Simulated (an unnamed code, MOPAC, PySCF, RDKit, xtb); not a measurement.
Two conformers of C4H6S (SMILES C=CSC=C), B3LYP-D3(BJ)/def2-TZVP minima.
Conformer 1 (charge 0, multiplicity 1):
```xyz
11

C      2.275    -0.319    -0.095
C      1.105     0.057     0.409
S      0.163     1.387    -0.241
C     -1.486     0.827    -0.035
C     -1.912    -0.405     0.233
H      2.874    -1.069     0.406
H      2.674     0.113    -1.003
H      0.704    -0.391     1.312
H     -2.189     1.644    -0.152
H     -2.969    -0.597     0.355
H     -1.241    -1.247     0.328
```
Conformer 2 (charge 0, multiplicity 1):
```xyz
11

C     -1.60922     0.54310     0.32959
C     -1.39643    -0.19797    -0.75329
S     -0.06356    -1.25548    -1.18198
C      1.34528    -0.81230    -0.23464
C      1.65274     0.31642     0.39666
H     -2.53479     1.09560     0.42194
H     -0.90892     0.61046     1.14746
H     -2.14962    -0.24542    -1.53281
H      2.05446    -1.63325    -0.25116
H      0.99925     1.17428     0.42710
H      2.61080     0.40456     0.89146
```

```csv
level,electronic energy of conformer 2 less that of conformer 1 (kcal/mol),"minus MP2/CBS(cc-pV(T+d)Z, cc-pV(Q+d)Z) + ΔCCSD(T)/cc-pV(T+d)Z",cost
UFF,14.79,11.85,-
GFN-FF,3.11,0.16,-
AM1,0.24,-2.70,-
GFN1-xTB,0.51,-2.43,-
GFN2-xTB,1.48,-1.46,-
PBE-D4/def2-TZVPP,2.53,-0.41,×1
BLYP-D4/def2-TZVPP,2.38,-0.56,×1
r2SCAN-D3(BJ)/def2-TZVPP,2.81,-0.13,×2
B97M-V/def2-TZVPP,2.94,0.00,×3
B3LYP/6-31G*,2.93,-0.01,-
B3LYP/6-311+G**,3.06,0.12,-
PBE0-D4/def2-TZVPP,2.79,-0.15,×1
BHLYP-D4/def2-TZVPP,2.92,-0.02,×2
CAM-B3LYP-D3(BJ)/def2-TZVPP,2.85,-0.09,×2
wB97M-V/def2-TZVPP,3.04,0.10,×3
B2PLYP-D3(BJ)/def2-TZVPP,2.78,-0.16,×3
B2PLYP-D4/def2-TZVPP,2.78,-0.16,×3
SCS-MP2/cc-pV(D+d)Z,3.27,0.33,-
SCS-MP2/cc-pV(T+d)Z,3.12,0.18,-
"MP2/CBS(cc-pV(T+d)Z, cc-pV(Q+d)Z) + ΔCCSD(T)/cc-pV(T+d)Z",2.94,0.00,×100*
```

 The comparison column counts from a level with limits of its own.

The rows run from 0.24 (AM1) to 14.79 kcal/mol (UFF).

No zero-point or thermal terms.

Cores are frozen in the correlated methods. CBS(a, b) extrapolates the correlation energy as X⁻³ and adds the Hartree–Fock energy of set b. Rows in 6-311+G**, 6-31G* carry no dispersion term and start afresh at each structure (6-31G* with six Cartesian d functions). The state that AM1 reach isn't checked.

Codes used: unnamed code; MOPAC for AM1 (differences of heats of formation); PySCF for 6-311+G** rows, 6-31G* rows, the dispersion terms; RDKit for the force fields; xtb for the GFN methods. Each number belongs to the level named beside it.

Costs are rough ratios of core time to PBE/def2-TZVPP (about 7 s over the structures, on one shared machine); a dash marks a level with no comparable run of its own. A star marks coupled-cluster runs past 200 virtual orbitals, where the program's memory plan changes under this machine's limit, so their costs aren't comparable with smaller runs.
